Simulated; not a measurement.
Reactions of Cl₂H₄HfN₂ (`[NH2][Hf]([NH2])([Cl])[Cl]`).

Computed with an electronic-structure code on PBE0-D4/def2-TZVP structures; ΔE is electronic, products minus reactants. CBS: MP2 limit from def2 TZ/QZ plus the TZ coupled-cluster correction, frozen cores. This one scheme is used for every species. Functionals use def2-TZVPP. def2 core potentials past Kr. For Hf outer-core shells are correlated without core-valence functions, which leaves a few kJ/mol of doubt a bond. Each species was taken in one conformer, which may not be the lowest.

```json
{"reaction": "`[NH2][Hf]([NH2])([Cl])[Cl]` + HCl → `[NH2][Hf]([Cl])([Cl])[Cl]` + NH₃", "CCSD/CBS(def2) (kJ/mol)": "-92", "RPA@PBE/def2-TZVPP (kJ/mol)": "-87", "revPBE-D4 (kJ/mol)": "-91", "PBE0-D4 (kJ/mol)": "-95", "CCSD(T)/CBS(def2) (kJ/mol)": "-93"}
{"reaction": "`[NH2][Hf]([NH2])([Cl])[Cl]` + `NCBF` → `[NH2][Hf]([F])([Cl])[Cl]` + `NBCN`", "CCSD/CBS(def2) (kJ/mol)": "-91", "RPA@PBE/def2-TZVPP (kJ/mol)": "-91", "revPBE-D4 (kJ/mol)": "-102", "PBE0-D4 (kJ/mol)": "-97", "CCSD(T)/CBS(def2) (kJ/mol)": "-92"}
{"reaction": "`[NH2][Hf]([NH2])([Cl])[Cl]` + H₂O → `[NH2][Hf]([NH2])([OH])[Cl]` + HCl", "CCSD/CBS(def2) (kJ/mol)": "37", "RPA@PBE/def2-TZVPP (kJ/mol)": "31", "revPBE-D4 (kJ/mol)": "36", "PBE0-D4 (kJ/mol)": "40", "CCSD(T)/CBS(def2) (kJ/mol)": "38"}
{"reaction": "`[NH2][Hf]([NH2])([Cl])[Cl]` + H–F → `[NH2][Hf]([NH2])([F])[Cl]` + HCl", "CCSD/CBS(def2) (kJ/mol)": "-9", "RPA@PBE/def2-TZVPP (kJ/mol)": "-16", "revPBE-D4 (kJ/mol)": "-17", "PBE0-D4 (kJ/mol)": "-10", "CCSD(T)/CBS(def2) (kJ/mol)": "-8"}
{"reaction": "`[NH2][Hf]([NH2])([Cl])[Cl]` + H–F → `[NH2][Hf]([F])([Cl])[Cl]` + NH₃", "CCSD/CBS(def2) (kJ/mol)": "-107", "RPA@PBE/def2-TZVPP (kJ/mol)": "-108", "revPBE-D4 (kJ/mol)": "-114", "PBE0-D4 (kJ/mol)": "-111", "CCSD(T)/CBS(def2) (kJ/mol)": "-106"}
```

Largest T1 diagnostic: 0.014, for `[NH2][Hf]([NH2])([F])[Cl]`.

Wall times of runs on species here (2 to 11 atoms): revPBE-D4/def2-TZVPP single point (11 runs), 0.15 to 2.8 s each; PBE0-D4/def2-TZVPP single point (11 runs), 0.15 to 4.2 s each; PBE0-D4/def2-TZVP relaxation (11 runs), 0.65 to 97 s each; PBE0-D4/def2-TZVP vibrational analysis (11 runs), 0.8 s to 2.8 min each. They ran on 2 to 4 threads of various AMD EPYC, Arm Neoverse and Intel Xeon processors (where recorded). Some hosts were shared, so the times are rough. The program was a development build.
